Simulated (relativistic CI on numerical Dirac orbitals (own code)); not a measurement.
Level scheme of Rg⁹²⁺

Method of calculation: Dirac-Coulomb-Breit CI, KLI orbitals optimised for each configuration, model QED, unscaled Slater integrals (own radial code, finite nucleus).

Configurations in the expansion (outside the closed core [Ne]): 3s2.3p6.3d, 3s2.3p5.3d2, 3s.3p6.3d2, 3s2.3p6.4s, 3s2.3p6.4p, 3s2.3p6.4d, 3s2.3p5.3d.4s, 3s2.3p6.4f, 3s2.3p5.3d.4p, 3p6.3d3, 3p5.3d4, 3p5.3d3.4s. Double excitations out of closed p, d and f shells are left out; levels of such configurations are missing from the list, as are those of other unlisted configurations, and high levels can miss mixing partners. These lack a partner that the ground configuration has and come out too high: 3s2.3p5.3d.4p.

The lowest level is 3s2.3p6.3d 2D_3/2, with 100 % of that term; Hund's rules for 3s2.3p6.3d give 2D with J = 3/2, in agreement.

```
No.  Configuration  Term     J   E (eV)    %  Next component (%)
  1     3s2.3p6.3d    2D   3/2     0.00  100                    
  2    3p5.3d2(3F)   4D°   3/2   437.14   32              28 4F°
  3    3p5.3d2(3F)   4D°   1/2   446.64   73              24 2P°
  4    3p5.3d2(3F)   4F°   5/2   448.43   30              24 2D°
  5    3p5.3d2(3F)   2G°   7/2   448.87   36              28 2F°
  6    3p5.3d2(1S)   2P°   3/2   494.67   38              17 2D°
  7     3s2.3p6.3d    2D   5/2   502.98  100                    
  8    3p5.3d2(3F)   4D°   5/2   928.56   48              24 2F°
  9    3p5.3d2(3F)   4G°   9/2   932.46   69              22 2G°
 10    3p5.3d2(3F)   4F°   7/2   940.50   49              23 4D°
 11    3p5.3d2(1G)   2H°  11/2   948.82   77              23 4G°
 12    3p5.3d2(3F)   4D°   3/2   949.18   49              32 2D°
 13    3p5.3d2(3P)   4P°   5/2   950.73   40              29 2F°
 14    3p5.3d2(3F)   2G°   7/2   953.50   42              29 2F°
 15    3p5.3d2(3P)   2S°   1/2   967.64   37              28 4P°
 16    3p5.3d2(1G)   2G°   7/2   973.43   36              35 2F°
 17    3p5.3d2(3P)   4D°   5/2   977.27   51              37 2D°
 18    3p5.3d2(1G)   2G°   9/2   980.00   66              21 2H°
 19    3p5.3d2(3P)   4S°   3/2   984.99   39              28 2D°
 20    3p5.3d2(3F)   2D°   3/2  1015.42   49              22 4F°
 21    3p5.3d2(1G)   2F°   5/2  1022.73   80              13 2D°
 22    3p5.3d2(3P)   2P°   1/2  1032.05   73              21 4D°
 23    3p5.3d2(3F)   4G°  11/2  1432.53   77              23 2H°
 24    3p5.3d2(1D)   2D°   5/2  1449.22   53              19 2F°
 25    3p5.3d2(3F)   4F°   9/2  1451.26   53              40 2G°
 26    3p5.3d2(1D)   2F°   7/2  1458.69   51              42 4D°
 27    3p5.3d2(1D)   2P°   1/2  1472.40   60              26 2S°
 28    3p5.3d2(3F)   2F°   7/2  1494.47   48              32 4D°
 29    3p5.3d2(1S)   2P°   3/2  1512.29   50              27 2D°
 30    3p5.3d2(3F)   2D°   5/2  1528.90   59              16 2F°
 31    3p5.3d2(1S)   2P°   3/2  1531.62   62              13 2D°
 32    3p5.3d2(3F)   4G°   5/2  3200.94   48              39 2F°
 33    3p5.3d2(1S)   2P°   1/2  3279.12   53              34 4D°
 34    3p5.3d2(3F)   2D°   3/2  3284.80   47              29 4F°
 35     3s.3d2(3F)    4F   3/2  3625.16   71               26 2D
 36     3s.3d2(3F)    4F   5/2  3642.47   34               34 2F
 37     3s.3d2(3P)    4P   1/2  3680.13   45               37 2S
 38    3p5.3d2(3F)   4G°   7/2  3692.02   50              22 2G°
 39    3p5.3d2(3P)   2D°   5/2  3696.37   24              23 4F°
 40    3p5.3d2(3P)   4D°   3/2  3707.06   40              26 2D°
 41    3p5.3d2(3P)   4P°   1/2  3713.33   49              28 4D°
 42    3p5.3d2(1G)   2H°   9/2  3714.04   57              31 2G°
 43    3p5.3d2(3F)   2D°   5/2  3764.75   32              26 4D°
 44    3p5.3d2(1G)   2F°   7/2  3771.73   53              29 2G°
 45    3p5.3d2(3P)   2P°   3/2  3782.96   38              22 4D°
```

Energies count from the lowest computed level; ° marks odd parity. Percentages are summed over parent terms; the parents shown are those of the largest component, closed shells are left out there.

The mean weight of the leading LS term, summed over parents, in these 45 levels is 53 %, and that of the leading jj configuration (from the same eigenvectors) 100 %, so jj coupling describes them better and the LS labels are nominal.

At this charge energies of transitions that change n are usually good to better than 1 %, and those within a shell (Δn = 0) to a few per cent.

LS names give the leading component of a level, which can be under half, so a name can repeat, a term be missing and a line seem to break the LS rules.

Timing: the run behind this took 0.87 s of wall time on one thread of Arm Neoverse N1. The host was shared with other jobs.
